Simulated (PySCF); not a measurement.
## What settings do to a single point of [Er(Cp)]2+

The sound run of [Er(Cp)]2+ (singlet in the valence; each metal's 4f electrons, 11 of them, lie in its core potential, out of spins and levels) uses PySCF 2.14.0, RKS r2SCAN, Er lcecp-1-SVP with ECP57, C def2-SVP, H def2-SVP; non-relativistic Hamiltonian with scalar-relativistic core potentials where named; density fitting; no spin-orbit coupling, grid (50, 194), threshold 1e-8 Eh and 55 cycles, at the relaxed geometry:

```xyz
11

Er    0.0000    0.0000   -0.5641
C     1.2149    0.0000    1.6033
C     0.3754    1.1554    1.6033
C    -0.9829    0.7141    1.6033
C    -0.9829   -0.7141    1.6033
C     0.3754   -1.1554    1.6033
H     2.3107    0.0000    1.6440
H     0.7140    2.1976    1.6440
H    -1.8694    1.3582    1.6440
H    -1.8694   -1.3582    1.6440
H     0.7140   -2.1976    1.6440
```

There Er1 has a Mulliken charge of 1.48 e and the dipole about the centre of mass is 2.55 D. Each run below changes one thing and starts from free metal ions and neutral atoms unless it says otherwise; with 55 cycles, smearing, a level shift and second-order steps follow where DIIS fails, and their cycles count. Energy shifts count from the sound run. On f atoms grids over 110 angular points are at least (60, 302).

| change | outcome | cycles | energy shift (eV) | largest force component (eV/Å) | charge on Er1 (e) | dipole about the centre of mass (D) |
| --- | --- | --- | --- | --- | --- | --- |
| grid (15, 26) | converged | 11 | 1.76 | 1.13 | 1.65 | 2.53 |
| threshold 1e-05 | converged | 8 | 0.0000 | 0.01 | 1.48 | 2.55 |
| all coordinates × 0.94 | converged | 10 | 1.62 | 3.56 | 1.40 | 2.37 |

Task: How does the run with this change end: start from the bare core Hamiltonian, limit 61 cycles?

Result: outcome converged, cycles 16, energy shift (eV) 0.0000, largest force component (eV/Å) 0.01, charge on Er1 (e) 1.48, dipole about the centre of mass (D) 2.55.

Unsound on purpose, so not properties of the compound: grid (15, 26).

Forces carry noise of the integration grid, about 0.01 to 0.03 eV/Å.

No frequency check is given that shows the relaxed geometry to be a minimum. An lcecp potential fixes the number of 4f electrons, so in runs with it no electron can move into or out of that shell.

Time and hardware: 6 timed runs behind this (inputs of 11 atoms) needed 5.5 to 56 s of wall time each (median 13 s), on 2 threads of Arm Neoverse V2. The hosts were shared with other jobs, which can slow a run.
